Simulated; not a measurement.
Task: The uranium ion U18+, 74 electrons, occupied as [Xe] 4f14 5d6 (the NIST ground configuration). All-electron calculation, scalar-relativistic Kohn-Sham, LB94 model potential, spin-polarised, spherical densities, finite nucleus; open shells are filled with parallel spins first (spin-orbit coupling, left out, can overturn this in heavy ions); Fermi nuclear charge, rms radius 5.8571 fm. Program: a radial shooting solver on a logarithmic mesh with Libxc functionals. Some entries of the table are withheld. Estimate them.

| orbital | occ. | eigenvalue (eV) | <r^2> (bohr^2) | <1/r> (bohr^-1) |
|---|---|---|---|---|
| 1s down | 1 | -116653.2 | 0.0002612 | 122.7 |
| 1s up | 1 | -116653.2 | 0.0002612 | 122.7 |
| 2s up | 1 | -22142.45 | 0.003900 | 28.93 |
| 2s down | 1 | -22142.14 | 0.003900 | 28.93 |
| 2p up | 3 | -18478.72 | 0.003483 | 24.20 |
| 2p down | 3 | -18478.48 | 0.003483 | 24.20 |
| 3s up | 1 | -5877.059 | 0.02496 | 10.67 |
| 3s down | 1 | -5876.680 | 0.02496 | 10.66 |
| 3p up | 3 | -4859.461 | 0.02673 | 9.337 |
| 3p down | 3 | -4859.087 | 0.02673 | 9.336 |
| 3d up | 5 | -3973.007 | 0.02224 | 8.668 |
| 3d down | 5 | -3972.337 | 0.02224 | 8.667 |
| 4s up | 1 | -1770.581 | 0.1153 | 4.652 |
| 4s down | 1 | -1769.710 | 0.1154 | 4.650 |
| 4p up | 3 | -1438.319 | 0.1342 | 4.099 |
| 4p down | 3 | -1437.689 | 0.1344 | 4.096 |
| 4d up | 5 | -1102.258 | 0.1457 | 3.713 |
| 4d down | 5 | -1101.791 | 0.1459 | 3.710 |
| 4f up | 7 | -746.3467 | 0.1431 | 3.386 |
| 4f down | 7 | -746.0319 | 0.1433 | 3.384 |
| 5s up | 1 | -663.8279 | (1) | 2.164 |
| 5s down | 1 | -663.5888 | (2) | 2.173 |
| 5p up | 3 | -555.3357 | 0.5810 | 1.893 |
| 5p down | 3 | -554.2601 | 0.5771 | 1.904 |
| 5d up | 5 | -438.6805 | 0.7330 | 1.642 |
| 5d down | 1 | -436.8754 | 0.7281 | 1.652 |

Result: 
(1) 5s up <r^2> (bohr^2): 0.4717
(2) 5s down <r^2> (bohr^2): 0.4689

Time and hardware: the calculation behind this took 0.27 s of wall time on one thread (processor not recorded).
